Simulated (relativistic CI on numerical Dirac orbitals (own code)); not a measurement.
**Bh⁶⁰⁺: sensitivity of the levels to the model**

Base calculation: Dirac-Coulomb-Breit CI, orbitals from a KLI potential per configuration, model QED, unscaled Slater integrals.

CI space (outside the closed core [Ar] 3d10): 4s2 4p6 4d10 4f, 4s2 4p6 4d9 4f2, 4s2 4p5 4d10 4f2, 4s2 4p6 4d10 5s, 4s2 4p4 4d10 4f3, 4s2 4p6 4d10 5p, 4s 4p6 4d10 4f2, 4s2 4p6 4d9 4f 5s, 4s2 4p6 4d8 4f2 5s, 4s2 4p6 4d10 5d, 4s2 4p6 4d9 5s2, 4s2 4p6 4d9 4f 5p, 4s2 4p6 4d10 5f, 4p6 4d10 4f3, 4s2 4p6 4d9 5s 5p, 4s2 4p6 4d10 5g. Levels of other configurations are missing.

Variants: (1) QED terms removed. Shifts of the energy above 4s2 4p6 4d10 4f 2F°_5/2, in eV, for the lowest level and the first level of each name with at least 55 % of one term (blank where a level changes its place among those of its configuration and J or its character, or is not in the variant):

| Level | Base | Δ(1) |
| --- | --- | --- |
| 4s2 4p6 4d10 4f 2F°_5/2 | 0.000 | 0.000 |
| 4s2 4p6 4d10 4f 2F°_7/2 | 36.396 | -0.115 |
| 4s2 4p6 4d9 4f2 4F_3/2 | 360.068 | +0.290 |
| 4s2 4p6 4d9 4f2 4K_15/2 | 398.257 | +0.181 |
| 4s2 4p6 4d9 4f2 2L_17/2 | 405.569 | +0.178 |
| 4s2 4p6 4d9 4f2 2D_3/2 | 407.105 | +0.182 |
| 4s2 4p6 4d9 4f2 2K_15/2 | 419.471 | +0.173 |
| 4s2 4p6 4d9 4f2 2I_13/2 | 421.427 | +0.174 |
| 4s2 4p6 4d9 4f2 4K_17/2 | 434.474 | +0.069 |
| 4s2 4p6 4d9 4f2 2F_7/2 | 437.669 | +0.078 |

At this charge energies of transitions that change n are usually good to better than 1 %, and those within a shell (Δn = 0) to a few per cent.

Ionisation energy from the two ground configurations alone: base 3756.9 eV.

LS names give the leading component of a level, which can be under half, so a name can repeat, a term be missing and a line seem to break the LS rules.

Timing: of two timed runs behind this, the shorter took 1.9 s of wall time and the longer 2.2 s, on one thread (processor not recorded).
